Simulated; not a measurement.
Ideal-gas functions of `[CH3][Hf]([Cl])([Cl])[Cl]` at 400 K and 1 bar, from a frequency run at PBE0-D4/def2-TZVP.

Molar mass 299.88 g/mol, point group C3v (symmetry number 3), electronic degeneracy 1, moments of inertia 384.202, 384.24, 539.59 u Å². Harmonic wavenumbers (cm⁻¹, unscaled): 93, 93, 93, 108, 127, 127, 375, 384, 384, 516, 516, 520, 1185, 1406, 1406, 3016, 3106, 3106.

Use S(trans) = R[1.5 ln M + 2.5 ln T − 1.1517]; rotational temperatures θ = 24.2544 K / I; S(rot) = R[ln(√π/σ · √(T³/θAθBθC)) + 1.5]; for each mode x = 1.438777 ν̃/T, S = R[x/(eˣ − 1) − ln(1 − e⁻ˣ)] and H = RT x/(eˣ − 1); 1 cm⁻¹ = 0.0119627 kJ/mol; R = 8.31446 J/(mol·K).

Q: By hand: the entropy, in J/(mol·K).

A: Translation 186.1. Rotation: θ = 0.0631, 0.0631, 0.0449 K, giving 118.7. Vibration, mode by mode: 17.46, 17.46, 17.46, 16.23, 14.90, 14.90, 6.43, 6.26, 6.26, 4.27, 4.27, 4.22, 0.62, 0.32, 0.32, 0.00, 0.00, 0.00, in all 131.4. Electronic 0.0. Sum 436.2 J/(mol·K).

Q: By hand: H − E and G − E in kJ/mol, counted from the electronic energy.

A: Zero-point energy ½ × 16561 × 0.0119627 = 99.1; thermal vibration 24.9; translation, rotation and pV give 4 RT = 13.3. H − E = 137.3 kJ/mol, and G − E = 137.3 − 400 × 436.2/1000 = -37.2 kJ/mol.

Vibration gives 30 % of the entropy, 98.4 J/(mol·K) of it from the modes under 150 cm⁻¹: soft modes count most, and the harmonic formula is weakest for them.

Wall-clock times of runs on this molecule (8 atoms): PBE0-D4/def2-TZVP relaxation, 29 s; PBE0-D4/def2-TZVP vibrational analysis, 2.2 min. They ran on 4 threads of AMD EPYC 7B13. The hosts were shared, so the times are rough. The program was a development build.
